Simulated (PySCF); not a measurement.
Species: C3H14Ge3.
Geometry (PBE0-D3(BJ)/def2-SVP, Å), atoms numbered from 1 in this order:
```xyz
20
C3H14Ge3 angstrom
C     -0.957   -1.535   -0.577
C     -1.682   -0.423    0.172
C     -2.427    0.514   -0.772
Ge    -0.437    0.584    1.331
Ge     1.443    1.422    0.035
Ge     3.164   -0.271   -0.182
H     -1.665   -2.139   -1.170
H     -0.213   -1.127   -1.282
H     -0.426   -2.220    0.103
H     -2.408   -0.878    0.868
H     -3.147   -0.045   -1.393
H     -1.734    1.026   -1.461
H     -2.988    1.290   -0.228
H     -1.179    1.759    2.004
H      0.115   -0.339    2.440
H      0.976    1.862   -1.369
H      2.066    2.655    0.723
H      2.599   -1.526   -0.874
H      3.664   -0.676    1.218
H      4.363    0.241   -1.003
```

The closed-shell ground state was solved at several levels (PySCF, density fitting, gas phase). The calculation is non-relativistic and has no spin–orbit coupling, an omission that weighs most on germanium.

```
          level  basis functions  HOMO (eV)  LUMO (eV)  gap (eV)  dipole (D)
B3LYP/def2-SVPD              286      -7.27      -0.37      6.90        1.12
  PBE0/def2-SVP              208      -7.46       0.27      7.73        1.11
    HF/pcSseg-1              244      -9.90       3.25     13.15        1.07
  PBE0/pcSseg-1              244      -7.58       0.10      7.68        1.09
```

**Question.** What might PBE0/6-31G* (166 basis functions) give for the same quantities?

**Answer.** HOMO -7.34 eV, LUMO 0.21 eV, gap 7.55 eV, dipole 1.12 D.

**Question.** Over all these levels, which gives the widest orbital gap and which the narrowest?

**Answer.** HF/pcSseg-1 (Hartree–Fock, all exact exchange) has the widest, 13.15 eV, and B3LYP/def2-SVPD (global hybrid, 20 % exact exchange) the narrowest, 6.90 eV. Functional and basis both differ between the two, so the spread mixes both effects. The HOMO need not be the same orbital at Hartree–Fock and at DFT levels.

**Question.** How much does the basis alone move the frontier levels among the 3 PBE0 rows (the withheld one included)?

**Answer.** The HOMO by 0.24 eV and the LUMO by 0.17 eV. By rising basis size (HOMO, LUMO in eV): 6-31G* -7.34, 0.21; def2-SVP -7.46, 0.27; pcSseg-1 -7.58, 0.10.

**Question.** How far do the dipole and the HOMO energy spread over the levels?

**Answer.** The dipole runs from 1.07 to 1.12 D (mean 1.10 D) and the HOMO from -9.90 to -7.27 eV.

One conformer stands for the species.

Wall time of the runs with 20 atoms in the input: HF/pcSseg-1 NMR shielding, 39 s; PBE0/pcSseg-1 NMR shielding, 59 s; TDDFT PBE0/6-31G*, 62 s; TDDFT PBE0/def2-SVP, 80 s; TDDFT B3LYP/def2-SVPD, 9.7 min. They ran on one thread (processor not recorded). The times give a sense of scale, and aren't a controlled comparison.
